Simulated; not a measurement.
Reaction (formal loss of a carbene): `C[OH+][AlH-]([CH3])[CH3]` → `[CH2]` (triplet) + `[CH3][AlH-]([CH3])[OH2+]`

Gas-phase electronic energies from the program, PBE0-D4/def2-TZVP geometries. CCSD(T)/CBS adds triple-zeta CCSD(T) − MP2 to the extrapolated MP2 energy (def2 sets, frozen cores). This one scheme is used for every species. DFT in def2-TZVPP. Triplets are unrestricted, without spin–orbit coupling. Each species was taken in one conformer, which may not be the lowest.

```json
{"level": "revPBE-D4", "ΔE (kJ/mol)": "383.3", "difference from CCSD(T)/CBS": "-6.0"}
{"level": "BLYP-D4", "ΔE (kJ/mol)": "389.2", "difference from CCSD(T)/CBS": "-0.1"}
{"level": "r2SCAN-D4", "ΔE (kJ/mol)": "368.0", "difference from CCSD(T)/CBS": "-21.3"}
{"level": "PBE0-D4", "ΔE (kJ/mol)": "386.4", "difference from CCSD(T)/CBS": "-2.9"}
{"level": "r2SCANh-D4", "ΔE (kJ/mol)": "365.9", "difference from CCSD(T)/CBS": "-23.4"}
{"level": "BHLYP-D4", "ΔE (kJ/mol)": "378.2", "difference from CCSD(T)/CBS": "-11.1"}
{"level": "PBE-QIDH", "ΔE (kJ/mol)": "383.0", "difference from CCSD(T)/CBS": "-6.3"}
{"level": "r2SCAN", "ΔE (kJ/mol)": "365.9", "difference from CCSD(T)/CBS": "-23.4"}
{"level": "r2SCAN0", "ΔE (kJ/mol)": "360.8", "difference from CCSD(T)/CBS": "-28.5"}
{"level": "BHLYP", "ΔE (kJ/mol)": "370.1", "difference from CCSD(T)/CBS": "-19.2"}
{"level": "RPA@PBE/def2-TZVPP", "ΔE (kJ/mol)": "379.3", "difference from CCSD(T)/CBS": "-10.0"}
{"level": "MP2/def2-SVP", "ΔE (kJ/mol)": "380.8", "difference from CCSD(T)/CBS": "-8.5"}
{"level": "MP2/def2-TZVPP", "ΔE (kJ/mol)": "387.0", "difference from CCSD(T)/CBS": "-2.3"}
{"level": "SCS-MP2/def2-TZVPP", "ΔE (kJ/mol)": "393.3", "difference from CCSD(T)/CBS": "4.0"}
{"level": "HF/def2-QZVPP", "ΔE (kJ/mol)": "254.8", "difference from CCSD(T)/CBS": "-134.5"}
{"level": "SCS-MP2/def2-QZVPP", "ΔE (kJ/mol)": "400.1", "difference from CCSD(T)/CBS": "10.8"}
{"level": "CCSD(T)/CBS", "ΔE (kJ/mol)": "389.3", "difference from CCSD(T)/CBS": "0"}
```

Largest T1 diagnostic among the species: 0.011.

At CCSD(T), def2-SVP lies −11.3 kJ/mol from the extrapolated value and def2-TZVPP −9.4 kJ/mol. From PBE to PBE0 (25 % exact exchange), in def2-TZVPP and without D4, ΔE moves by −8.0 kJ/mol. Leaving LDA and LC-ωPBE aside and taking each functional with its dispersion term where it has one, the values, not all of them listed here, spread over 41.6 kJ/mol, from r2SCAN0-D4 to ωB97X-V. LDA lies +70.7 kJ/mol from PBE without D4.

CCSD(T)/CBS has its own doubt, a few kJ/mol and more with outer-core shells, so smaller differences from it don't rank the levels.

Wall-clock times of runs on species here (3 to 16 atoms): BLYP-D4/def2-TZVPP single point (3 runs), 0.45 to 3.3 s each on 2 to 4 threads; PBE-D4/def2-TZVPP single point (3 runs), 0.5 to 4 s each on 2 to 4 threads; CCSD(T)/def2-SVP single point (3 runs), 0.46 to 12 s each on 2 to 4 threads; r2SCANh-D4/def2-TZVPP single point (3 runs), 0.81 to 9 s each on 2 to 4 threads; PBE0-D4/def2-TZVP relaxation (3 runs), 2.4 to 43 s each on 2 to 4 threads, plus one NVIDIA H100 GPU for one of the runs; PBE0-D4/def2-TZVP vibrational analysis (3 runs), 1.9 s to 4.8 min each on 2 to 4 threads, plus one NVIDIA H100 GPU for one of the runs. They ran on AMD EPYC 7R13 or Arm Neoverse V1. The hosts and some GPUs were shared, and the program was a development build.
